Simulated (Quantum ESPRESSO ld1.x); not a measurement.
Results of a calculation; reference values are marked as such.
Question: The mean radii <r> (bohr) of the occupied orbitals of an atom or ion are listed with their occupations. Level of theory: Dirac Kohn-Sham, PBEsol, spin-unpolarised, spherical densities, point nucleus (ld1.x of Quantum ESPRESSO 7.5).

| orbital | occ. | <r> |
|---|---|---|
| 1s1/2 | 1 | 0.01185 |

Name the element and its charge. Open shells, if any, are shared by 2j + 1.

Answer: Z = 100, fermium, charge +99: Fm99+ in 1s1. The 1s radius gives Z: for a bare nucleus <r> = (2 gamma + 1)/(2Z) with gamma = sqrt(1 - (Z/c)^2), 0.01184 bohr for Z = 100, and the self-interaction of the functional makes it slightly larger (0.01185 here). The occupations add up to 1, and the charge is Z minus that.

Run time: the calculation behind this needed 0.51 s of wall time on one thread (processor not recorded).
